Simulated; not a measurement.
AuCClO⁻, that is Au(CO)Cl with one electron more. Total charge -1; doublet. Geometry PBE-D4/def2-TZVP, that of the neutral singlet; atoms count from 1.

```xyz
4

Au   -0.190    0.083   -0.636
C     0.341   -0.151    1.155
O     0.664   -0.294    2.244
Cl   -0.815    0.362   -2.762
```

In the def2 sets Au takes a core potential; there is no spin–orbit coupling. The highest occupied level of the charge -1 doublet lies above zero (up to 1.45 eV). By energy differences its removal costs 0.50 eV (vertical, to the charge 0 singlet, at PBE0-D4/def2-TZVPD); a positive level beside a positive removal energy at the same level points to self-interaction error.

Problem. Estimate the Mulliken populations from the PBE0/def2-TZVPD orbitals of the program.

Solution. 
| atom | charge (e) | spin (α − β) | d electrons |
| --- | --- | --- | --- |
| Au1 | -0.20 | 0.24 | 9.37 |
| C2 | 0.26 | 0.58 | – |
| O3 | -0.42 | 0.20 | – |
| Cl4 | -0.64 | -0.02 | – |
Mulliken values and Mayer orders depend strongly on the basis. With diffuse functions, as here, like atoms can get unlike values, and bond orders can come out too low or too high.

Problem. Where does the spin sit?

Solution. Summed by element: Au 0.24, C 0.58, O 0.20, Cl -0.02, of 1 unpaired in all. Largest on single atoms: C2 0.58, Au1 0.24, O3 0.20.

Problem. And the Mayer bond orders between bonded heavy atoms (over 0.3)?

Solution. Au1–C2 1.30 (1.88 Å); Au1–Cl4 0.54 (2.23 Å); C2–O3 2.20 (1.14 Å).
